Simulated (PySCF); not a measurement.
PySCF input file for Al(F)2(OH)(SH2) (AlF2H3OS), SMILES S.[Al]([OH])([F])[F] (of its parts, which are bonded in the computed structure), neutral, multiplicity 1, PBE-D3(BJ)/def2-SVP. Geometry optimised at PBE-D3(BJ)/def2-SVP. The structure was generated by enumeration; whether it is a known compound was not checked. The values are those of a single conformer.

```python
import numpy as np
from pyscf import gto, scf, dft, df
from pyscf.hessian import thermo

mol = gto.M(
    atom='''
    Al    0.51058957    0.34878548   -0.20687738
    F     0.12944081    1.78445877    0.58527494
    F     1.98357584   -0.34957035    0.19470527
    O    -0.17176175    0.06817345   -1.77572263
    H     0.27571306    0.31802893   -2.59845348
    S    -1.30398338   -1.08449277    0.74616389
    H    -2.00429942    0.03071552    1.10417515
    H    -1.68839981   -0.99045489   -0.56897855
    ''',
    basis='def2-SVP',
    charge=0,
    spin=0,
    max_memory=1600,
    verbose=3,
)
mf = dft.RKS(mol, xc='pbe').density_fit(auxbasis='def2-universal-jkfit')
mf.disp = 'd3bj'
mf.grids.level = 3
mf.conv_tol = 1e-11
mf.max_cycle = 100
mf.kernel()

# [left out here: the lines that compute and print the analytic Hessian (its translational invariance restored by hand, since the grid's response is missing), thermochemistry and intensities]
```

Program output:

```
converged SCF energy = -916.55673304607

WARN: DFTD3 does not support analytical Hessian, using finite difference


WARN: Mole.unit (angstrom) is changed to Bohr

Mode                                 0                   1                   2
Irrep
Freq [cm^-1]                       70.2079            107.8731            128.8336
Reduced mass [au]                   3.3956              6.3885              1.2094
Force const [Dyne/A]                0.0099              0.0438              0.0118
Char temp [K]                     101.0136            155.2054            185.3629
Normal mode                   x     y     z       x     y     z       x     y     z
       0  Al                -0.01  0.03  0.04    0.02 -0.02  0.04    0.01 -0.03 -0.00
       1   F                 0.09  0.10 -0.05    0.00 -0.03  0.04    0.00 -0.01 -0.02
       2   F                -0.03 -0.02  0.02    0.10  0.08 -0.07    0.02  0.03  0.04
       3   O                -0.07 -0.03  0.06   -0.03 -0.08  0.06   -0.02 -0.05  0.01
       4   H                -0.22  0.14  0.03   -0.05 -0.18  0.03   -0.36  0.57  0.02
       5   S                 0.01 -0.05 -0.04   -0.06  0.02 -0.03   -0.00  0.00 -0.03
       6   H                -0.19 -0.13 -0.19   -0.04  0.07 -0.14    0.26  0.05  0.35
       7   H                 0.27 -0.10 -0.13    0.18  0.07 -0.11   -0.21  0.36  0.06
Mode                                 3                   4                   5
Irrep
Freq [cm^-1]                      184.3524            212.7870            235.7337
Reduced mass [au]                   1.3658              3.7549             13.8159
Force const [Dyne/A]                0.0273              0.1002              0.4523
Char temp [K]                     265.2420            306.1531            339.1682
Normal mode                   x     y     z       x     y     z       x     y     z
       0  Al                -0.00  0.02  0.00   -0.00  0.00 -0.04   -0.06  0.03 -0.02
       1   F                 0.06  0.04 -0.02    0.09  0.00  0.01    0.06 -0.01  0.11
       2   F                 0.00  0.03  0.01    0.02  0.08 -0.00   -0.07  0.03 -0.01
       3   O                -0.02  0.01  0.01    0.05  0.01 -0.05    0.03 -0.13 -0.04
       4   H                 0.25 -0.50  0.00    0.01  0.31  0.01    0.02 -0.05 -0.02
       5   S                -0.03 -0.05 -0.02   -0.08 -0.05  0.05    0.04  0.03 -0.03
       6   H                 0.05 -0.16  0.46   -0.15 -0.04 -0.10   -0.05 -0.05  0.05
       7   H                -0.27  0.31  0.08   -0.15 -0.28  0.07   -0.10 -0.02  0.01
Mode                                 6                   7                   8
Irrep
Freq [cm^-1]                      247.7098            321.7477            423.9000
Reduced mass [au]                   6.4173              8.8684              1.2746
Force const [Dyne/A]                0.2320              0.5409              0.1349
Char temp [K]                     356.3993            462.9233            609.8978
Normal mode                   x     y     z       x     y     z       x     y     z
       0  Al                -0.00  0.04  0.05    0.10  0.10 -0.07    0.02 -0.00  0.01
       1   F                -0.05  0.07 -0.01   -0.04 -0.00  0.05   -0.02 -0.01 -0.01
       2   F                -0.01 -0.06 -0.12    0.00 -0.05  0.03    0.04 -0.02  0.00
       3   O                 0.12 -0.05  0.02   -0.03 -0.05  0.01   -0.04 -0.01  0.04
       4   H                 0.06  0.22  0.07   -0.23 -0.10 -0.11    0.06  0.08  0.12
       5   S                -0.02 -0.02  0.01   -0.03 -0.02  0.01    0.02  0.04 -0.03
       6   H                -0.04 -0.08  0.16   -0.03 -0.03  0.02   -0.44 -0.30  0.09
       7   H                -0.05  0.12  0.03    0.02  0.03  0.00   -0.54 -0.39  0.13
Mode                                 9                  10                  11
Irrep
Freq [cm^-1]                      469.7335            625.1842            672.6063
Reduced mass [au]                   1.1424              1.9408              2.6630
Force const [Dyne/A]                0.1485              0.4469              0.7098
Char temp [K]                     675.8419            899.5008            967.7307
Normal mode                   x     y     z       x     y     z       x     y     z
       0  Al                -0.00 -0.02 -0.01    0.01  0.00  0.00   -0.03 -0.04  0.02
       1   F                -0.00 -0.05 -0.01   -0.02  0.05  0.03   -0.02  0.10  0.05
       2   F                 0.00  0.01  0.01    0.06 -0.03  0.02    0.09 -0.04  0.02
       3   O                 0.02  0.02 -0.03   -0.10 -0.04 -0.11    0.00  0.01 -0.10
       4   H                -0.13  0.03 -0.11    0.53  0.25  0.30   -0.40 -0.19 -0.36
       5   S                 0.00  0.02  0.02   -0.00 -0.00  0.01   -0.00 -0.00  0.00
       6   H                -0.58 -0.42  0.24   -0.02 -0.02  0.02   -0.01 -0.01  0.01
       7   H                 0.39  0.34 -0.09    0.16  0.12 -0.04   -0.10 -0.08  0.02
Mode                                12                  13                  14
Irrep
Freq [cm^-1]                      884.1694            899.6331           1137.2870
Reduced mass [au]                  10.2281             20.7223              1.0374
Force const [Dyne/A]                4.7110              9.8814              0.7906
Char temp [K]                    1272.1229           1294.3718           1636.3027
Normal mode                   x     y     z       x     y     z       x     y     z
       0  Al                -0.05 -0.05 -0.12   -0.10  0.10 -0.00   -0.00  0.00 -0.00
       1   F                -0.02  0.07  0.04    0.02 -0.08 -0.04   -0.00 -0.00 -0.00
       2   F                 0.04 -0.02  0.02    0.11 -0.05  0.03    0.00 -0.00  0.00
       3   O                 0.04  0.02  0.12    0.01 -0.00  0.02    0.00  0.00  0.00
       4   H                 0.10  0.04  0.17   -0.00  0.00  0.01   -0.00  0.01  0.00
       5   S                 0.00  0.00  0.00    0.00 -0.00 -0.00   -0.02  0.02 -0.01
       6   H                -0.04 -0.02 -0.01    0.05  0.03 -0.01    0.23 -0.04  0.63
       7   H                 0.09  0.07 -0.02    0.01  0.01 -0.00    0.37 -0.58 -0.17
Mode                                15                  16                  17
Irrep
Freq [cm^-1]                     2529.8537           2616.8260           3816.5288
Reduced mass [au]                   1.0372              1.0383              1.0674
Force const [Dyne/A]                3.9113              4.1891              9.1602
Char temp [K]                    3639.8962           3765.0300           5491.1351
Normal mode                   x     y     z       x     y     z       x     y     z
       0  Al                -0.00 -0.00  0.00   -0.00  0.00  0.00    0.00  0.00  0.00
       1   F                 0.00  0.00 -0.00    0.00  0.00 -0.00    0.00  0.00  0.00
       2   F                 0.00  0.00 -0.00    0.00 -0.00  0.00    0.00 -0.00  0.00
       3   O                -0.00 -0.00 -0.00    0.00  0.00  0.00    0.03  0.01 -0.05
       4   H                -0.01 -0.00 -0.00    0.00 -0.00 -0.00   -0.43 -0.24  0.83
       5   S                -0.01  0.00 -0.03   -0.01  0.02  0.01    0.00  0.00  0.00
       6   H                 0.06 -0.10 -0.04    0.50 -0.79 -0.26    0.00  0.00 -0.00
       7   H                 0.30 -0.04  0.92   -0.04  0.01 -0.11   -0.00  0.00 -0.00
temperature 298.1500 [K]
pressure 101325.00 [Pa]
Rotational constants [GHz] 3.24891 1.99358 1.95634
Symmetry number 1
Zero-point energy (ZPE) 0.03551 [Eh]   93218.805 [J/mol]
                           tot       elec      trans        rot        vib
Entropy [J/mol/K]       376.997      0.000    168.038    115.606     93.354
Cv [J/mol/K]            111.026      0.000     12.472     12.472     86.083
Cp [J/mol/K]            119.341      0.000     20.786     12.472     86.083
Internal energy [J/mol]                      3718.434   3718.434 108049.494
Internal energy [Eh]   -916.51275  -916.55673
Enthalpy [J/mol]                             6197.391   3718.434 108049.494
Enthalpy [Eh]          -916.51180
Gibbs free energy [J/mol]                  -43903.055 -30749.376  80216.077
Gibbs free energy [Eh] -916.55461
mode   freq/cm-1   IR/(km/mol)
   1       70.21         7.241
   2      107.87         5.622
   3      128.83        73.891
   4      184.35        33.231
   5      212.79        21.668
   6      235.73        22.965
   7      247.71        58.691
   8      321.75       154.339
   9      423.90        50.252
  10      469.73         7.102
  11      625.18       100.999
  12      672.61       130.507
  13      884.17       114.745
  14      899.63       111.285
  15     1137.29         0.107
  16     2529.85        59.656
  17     2616.83        13.073
  18     3816.53        62.210
max |gradient| / (hartree/bohr): 0.0002775442128470314
APT charges: [ 1.6645 -0.6248 -0.6164 -0.8543  0.2827 -0.163   0.1113  0.2   ]
```

The calculation finished and met its thresholds.
